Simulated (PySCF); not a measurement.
An unknown is described by computed data only.

Formula: C3H11AsBF.

* 13C NMR: chemical shifts (computed TMS as zero) by class: 83.9 (1 C), 34.6 (1 C), 19.7 (1 C) ppm [GIAO PBE0/pcSseg-1]
* 1H NMR: chemical shifts (computed TMS as zero) by class: 5.00 (1 H), 4.51 (1 H), 4.40 (1 H), 4.25 (1 H), 1.54 (1 H), 1.46 (3 H), 1.26 (3 H) ppm [GIAO PBE0/pcSseg-1]
* Valence photoelectron: vertical ionisation energy: 10.18 eV [ΔSCF PBE0/def2-SVPD]
* Rotational structure: rotational constants A, B, C: 3.203, 1.614, 1.274 GHz [PBE0-D3(BJ)/def2-SVP]
* NMR, other nuclei: isotropic shieldings of nuclei other than C and H, by class: 146 (1 B), 427 (1 F), 1407 (1 As) ppm [GIAO PBE0/pcSseg-1]
* XPS: B1s 193.6, C1s 291.3, C1s 291.4, C1s 293.4, F1s 692.7 eV [ΔSCF SCAN, pcX-2 on the ionised atom, pcseg-1 elsewhere, spin-free X2C]

Electronic properties: PySCF, gas phase, density fitting. Levels stand in brackets. NMR shifts are as computed; neighbouring signals can stand in another order in a measured spectrum. One conformer (not necessarily the lowest) at the PBE0-D3(BJ)/def2-SVP geometry, without solvent, vibrations or thermal averaging. The calculation (core ionisation apart) is non-relativistic and has no spin–orbit coupling, an omission that weighs most on arsenic. NMR values are class means; diastereotopic atoms form classes of their own.

Task: Give a SMILES that accounts for the data.

Result: Numbering: `[BH3-:1][AsH2+:2][C@@H:3]([CH3:4])[CH2:5][F:6]`. 3 carbons fall into 3 classes; from least to most shielded: sp3 C–F carbon [C5] (83.9 ppm), sp3 CH carbon [C3] (34.6 ppm), methyl carbon [C4] (19.7 ppm). Hydrogen classes from least to most shielded: 1 H on an sp3 C–F carbon, C5 (5.00 ppm), 1 H on an arsenic bonded to B, C and 2 H, As2 (4.51 ppm), 1 H on an sp3 C–F carbon, C5 (4.40 ppm), 1 H on an arsenic bonded to B, C and 2 H, As2 (4.25 ppm), 1 H on an sp3 CH carbon, C3 (1.54 ppm), 3 H on a methyl carbon, C4 (1.46 ppm), 3 H on a four-coordinate boron, B1 (1.26 ppm). The other shieldings belong to: 146 ppm, four-coordinate boron [B1]; 427 ppm, alkyl fluorine [F6]; 1407 ppm, arsenic bonded to B, C and 2 H [As2]. The core levels belong to: B1s 193.6 eV, four-coordinate boron [B1]; C1s 291.3 eV, methyl carbon [C4]; C1s 291.4 eV, sp3 CH carbon [C3]; C1s 293.4 eV, sp3 C–F carbon [C5]; F1s 692.7 eV, alkyl fluorine [F6]. No core level of As was computed. The first electron is taken from the HOMO, whose largest Löwdin shares are 0.31 on the four-coordinate boron, 0.23 on a B–H hydrogen, 0.19 on the arsenic bonded to B, C and 2 H and 0.10 on the sp3 CH carbon. The optimised geometry has point group C1 and is an asymmetric top. Structure: `[BH3-][AsH2+][C@@H](C)CF`. The assignments are read from this structure; whether some other isomer fits the data as well wasn't checked. The mirror image fits equally. NMR values of atoms bound to As lack the spin–orbit term that these neighbours bring.

The values belong to the conformer `[BH3-:1][AsH2+:2][C@@H:3]([CH3:4])[CH2:5][F:6]`: B1–As2–C3–C4 -177°, As2–C3–C5–F6 -63°.

Timing: 4 timed runs behind this (inputs of 17 atoms) took 25 s to 5 min of wall time each, on one thread (processor not recorded). Among them: PBE0/pcSseg-1 NMR shielding, 25 s; PBE0-D3(BJ)/def2-SVP geometry optimisation, 93 s; TDDFT PBE0/def2-SVPD, 5 min. This isn't a like-for-like benchmark.
